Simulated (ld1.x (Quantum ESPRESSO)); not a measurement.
Transferability test, PAW potential for Mo (Z = 42)

* Element: molybdenum (Mo)
* Generator: ld1.x (Quantum ESPRESSO) 7.5
* Type: PAW
* Functional: PBE
* Relativity: scalar-relativistic
* Frozen core: [Ar] 3d10
* Valence charge: 14
* Reference configuration: 4s2 4p6 4d5 5s0.5 5p0 (charge +0.5)
* Partial waves: 4s (bound): rcut 1.45, rcutus 1.70 bohr; 5s (bound): rcut 1.45, rcutus 1.70 bohr; 4p (bound): rcut 1.70, rcutus 2.10 bohr; 5p (bound, empty): rcut 1.70, rcutus 2.10 bohr; 4d (bound): rcut 1.10, rcutus 1.50 bohr; 4d channel at 0.55 Ry: rcut 1.10, rcutus 1.50 bohr
* Local potential: all-electron potential smoothed inside 1.35 bohr (lloc = -1)
* Core correction: Bessel-smoothed model core inside 1.45 bohr
* Augmentation charge: PSQ, inside the norm-conserving radii

Energies are relative to the spin-unpolarised reference configuration 4s2 4p6 4d5 5s0.5 5p0; without spin polarisation the order of configurations can differ from experiment. Not all tests gave a result: test run stopped at test 6 of 7 (negative rho). The frozen-core shift is the all-electron ΔE with the core orbitals held at their reference shape minus the fully relaxed ΔE.

Its overlap operator is not positive definite in a basis up to 400 Ry (lowest eigenvalue s -0.03, p -0.25), so the file is unfit for use: the generalised eigenproblem breaks down once the basis is large enough, and its test numbers describe a broken file.

```json
{"valence configuration": "4s2 4p6 4d5 5s1 5p0", "charge": "0", "ΔE all-electron (eV)": "-2.727", "error AE − PS (meV)": "+1.0", "frozen-core shift (meV)": "-0.7"}
{"valence configuration": "4s2 4p6 4d5 5s0 5p0", "charge": "+1", "ΔE all-electron (eV)": "4.163", "error AE − PS (meV)": "-0.4", "frozen-core shift (meV)": "+0.9"}
{"valence configuration": "4s2 4p6 4d4 5s0 5p0", "charge": "+2", "ΔE all-electron (eV)": "19.625", "error AE − PS (meV)": "+3.4", "frozen-core shift (meV)": "-0.6"}
{"valence configuration": "4s1 4p6 4d5 5s1 5p0", "charge": "+1", "ΔE all-electron (eV)": "67.473", "error AE − PS (meV)": "+52", "frozen-core shift (meV)": "+20"}
{"valence configuration": "4s2 4p6 4d5.5 5s0.5 5p0", "charge": "0", "ΔE all-electron (eV)": "-2.447", "error AE − PS (meV)": "-0.1", "frozen-core shift (meV)": "+0.6"}
```

A variational frozen-core shift is positive and of second order in the change. This column holds negative values, so the frozen-core run of ld1.x carries numerical noise or an error of first order here, and the column gives no more than the rough size of the effect.

The ghost test of this file was not conclusive.

Cost: the calculation behind this took 3.2 s of wall time on one thread (processor not recorded).
